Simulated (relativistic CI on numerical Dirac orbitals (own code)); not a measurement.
Calculated at this level of theory: Dirac-Coulomb-Breit CI, KLI orbitals optimised for each configuration, model QED (radiative potential, 1s self-energy scaled to tabulated hydrogen-like ionisation energies up to Z = 110 and extrapolated), unscaled Slater integrals (own radial code, finite nucleus).

CI space (outside the closed core [Kr]): 4d10 4f14 5s, 4d10 4f14 5p, 4d10 4f14 5d, 4d10 4f13 5s2, 4d10 4f14 5f, 4d10 4f14 5g, 4d10 4f13 5s 5p, 4d9 4f14 5s2, 4d10 4f14 6s, 4d10 4f13 5s 5d, 4d10 4f14 6p, 4d10 4f13 5s 5f, 4d9 4f14 5s 5p, 4d10 4f14 6d, 4d10 4f13 5s 6s, 4d10 4f14 6f, 4d10 4f13 5s 5g. Double excitations out of closed p, d and f shells are left out; levels of such configurations are missing from the list, as are those of other unlisted configurations, and high levels can miss mixing partners.

At this charge energies of transitions that change n are usually good to better than 1 %, and those within a shell (Δn = 0) to a few per cent.

Outline of the computed level scheme of Cn LII. Lowest level of each configuration: 4d10 4f14 5s 2S_1/2 at 0.000 eV; 4d10 4f14 5p 2P°_1/2 at 113.492 eV; 4d10 4f13 5s2 2F°_7/2 at 396.661 eV; 4d10 4f13 5s 5p 4D_7/2 at 497.560 eV; 4d10 4f14 5d 2D_3/2 at 564.695 eV; 4d10 4f14 5f 2F°_5/2 at 819.228 eV; 4d9 4f14 5s2 2D_5/2 at 928.517 eV; 4d10 4f13 5s 5d 4P°_5/2 at 953.036 eV; 4d10 4f14 6s 2S_1/2 at 974.326 eV.

Some strong electric-dipole decays among the lowest 45 levels: 4d10 4f14 6s 2S_1/2 → 4d10 4f14 5p 2P°_3/2 (9.8e+12 s⁻¹); 4d9 4f14 5s2 2D_5/2 → 4d10 4f13 5s2 2F°_7/2 (6.4e+12 s⁻¹); 4d10 4f13 5s 5d 2H°_11/2 → 4d10 4f13 5s 5p 2G_9/2 (5.8e+12 s⁻¹); 4d10 4f14 5d 2D_3/2 → 4d10 4f14 5p 2P°_1/2 (5.8e+12 s⁻¹); 4d10 4f13 5s 5p 2F_7/2 → 4d10 4f13 5s2 2F°_7/2 (5.6e+12 s⁻¹); 4d10 4f13 5s 5p 2F_5/2 → 4d10 4f13 5s2 2F°_5/2 (5.6e+12 s⁻¹); 4d10 4f13 5s 5p 2G_9/2 → 4d10 4f13 5s2 2F°_7/2 (5.4e+12 s⁻¹); 4d10 4f13 5s 5p 2G_7/2 → 4d10 4f13 5s2 2F°_5/2 (5.4e+12 s⁻¹).

LS names give the leading component of a level, which can be under half, so a name can repeat, a term be missing and a line seem to break the LS rules.

Run time: the calculation behind this took 0.86 s of wall time on one thread of Intel Xeon 6975P-C (Granite Rapids). The host was shared, so the time is rough.
